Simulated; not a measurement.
Species: Rf+. Configuration: [Rn] 5f14 6d1 7s2.

Calculated with a radial shooting solver on a logarithmic mesh with Libxc functionals: scalar-relativistic Kohn-Sham, r2SCAN, spin-unpolarised, spherical densities, finite nucleus; meta-GGA in the generalised Kohn-Sham scheme; Fermi nuclear charge, rms radius 5.95 fm (estimated from 0.836 A^(1/3) + 0.57 fm).

Energy parts (Ry):
| part | energy |
|---|---|
| total | -76930.8320 |
| kinetic | 96227.4200 |
| electron-nucleus | -199977.3104 |
| Hartree | 28003.6741 |
| exchange-correlation | -1184.6157 |

Orbitals (lengths in bohr, moments of r in powers of bohr; r(90%) holds 90 % of the orbital's charge):
orbital	occ.	eigenvalue (Ry)	<r^4>	r(90%)	<r^2>
1s	2	-11599.35	9.869e-08	0.0211	0.0001811
2s	2	-2282.922	0.00001262	0.0741	0.002659
2p	6	-1798.714	0.00001339	0.0752	0.002577
3s	2	-600.0133	0.0004442	0.180	0.01712
3p	6	-468.8345	0.0005949	0.194	0.01948
3d	10	-375.9759	0.0004709	0.184	0.01647
4s	2	-164.6550	0.008461	0.373	0.07708
4p	6	-121.9507	0.01269	0.414	0.09362
4d	10	-86.38340	0.01554	0.437	0.1011
4f	14	-51.41493	0.01516	0.436	0.09410
5s	2	-39.54229	0.1342	0.742	0.3105
5p	6	-25.77890	0.2324	0.852	0.4050
5d	10	-13.33120	0.4332	0.998	0.5382
5f	14	-1.94274	2.246	1.47	1.058
6s	2	-6.41402	3.076	1.63	1.463
6p	6	-3.14481	8.550	2.10	2.375
6d	1	-0.68232	87.77	3.78	6.952
7s	2	-0.92590	160.8	4.40	10.42
7p	0	-0.44364	559.7	5.99	19.08

The highest occupied level is 6d at -9.283 eV. The electron density at the nucleus is 1.95e+07 e/bohr^3 (large components only).

Cost: the calculation behind this needed 0.16 s on one thread (processor not recorded).
